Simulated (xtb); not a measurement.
xtb input:

```bash
xtb mol.xyz --gfn 1 --sp --chrg 0 --uhf 0
```
mol.xyz:
```
3

Si    -0.24675166    -0.31480560     0.45207189
H     -0.98134586    -1.21116338    -0.55911929
F      0.49287435     0.62427130    -0.64109857
```

Problem. What final total energy does it print?

Solution. -7.53916 Eh (GFN1-xTB).
